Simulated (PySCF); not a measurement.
# How methods differ on the ionisation energy of Am(83+)

Am(83+) [Ne] 3s2 (1S) → Am(84+) [Ne] 3s1 (2S), as a difference of total energies. Calculation: PySCF 2.14, in an even-tempered Gaussian basis (16 s from 32 bohr⁻², ratio 2.5; 13 p from 41 bohr⁻², ratio 2.5; 4 d from 150 bohr⁻², ratio 2.7; 4 f from 220 bohr⁻², ratio 2.7); scalar relativity by spin-free X2C-1e. Correlated levels: outer shells: 1s2 frozen; virtual orbitals above 40 to 60 times the deepest correlated orbital energy dropped. The calculations carry no spin-orbit coupling.

```tsv
method	ionisation energy (eV)
UHF	13020.0
MP2 (outer shells)	13023.0
SCS-MP2 (outer shells)	13023.3
CCSD (outer shells)	13023.1
CCSD(T) (outer shells)	13023.1
```

Q: How much does correlation contribute at CCSD(T) (outer shells)?

A: 13023.1 − (13020.0) = 3.1 eV, measured against UHF.

Breit and QED terms and the two-electron picture change are absent.

For comparison: 13000 ± 190 eV (theoretical estimate listed by NIST; NIST Atomic Spectra Database, ionization energies).
